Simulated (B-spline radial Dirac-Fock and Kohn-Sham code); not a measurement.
M5 emission of Mt

System: the Mt atom in the configuration [Rn] 5f14 6d7 7s2 (predicted ground configuration).

Level of theory: independent-particle rates on relativistic LDA orbitals of the hole state (multipoles up to L = 3, Coulomb Auger matrix elements, transition energies from Dirac-Fock); a radial finite-basis atomic code.

| line | multipole | energy (eV) | rate (s⁻¹) | share (%) |
| --- | --- | --- | --- | --- |
| Mζ1 (M5-N3) | E1 | 3865.3 | 1.80e+13 | 2.37 |
| Mα2 (M5-N6) | E1 | 4823.7 | 3.09e+13 | 4.08 |
| Mα1 (M5-N7) | E1 | 4853.4 | 6.06e+14 | 80.0 |
| M5-O3 | E1 | 5311.9 | 4.71e+12 | 0.622 |
| M5-O6 | E1 | 5674.7 | 4.67e+12 | 0.616 |
| M5-O7 | E1 | 5679.5 | 9.20e+13 | 12.1 |
| M5-P3 | E1 | 5681.9 | 8.51e+11 | 0.112 |

The listed lines hold 100.0 % of the radiative rate. The radiative width is 0.499 eV in the length form and 0.500 eV in the velocity form; the two differ because the transition energies are not eigenvalue differences of the potential that gave the orbitals.

Values without a named source are computed, but for edge energies of neutral atoms, which are taken from tables.
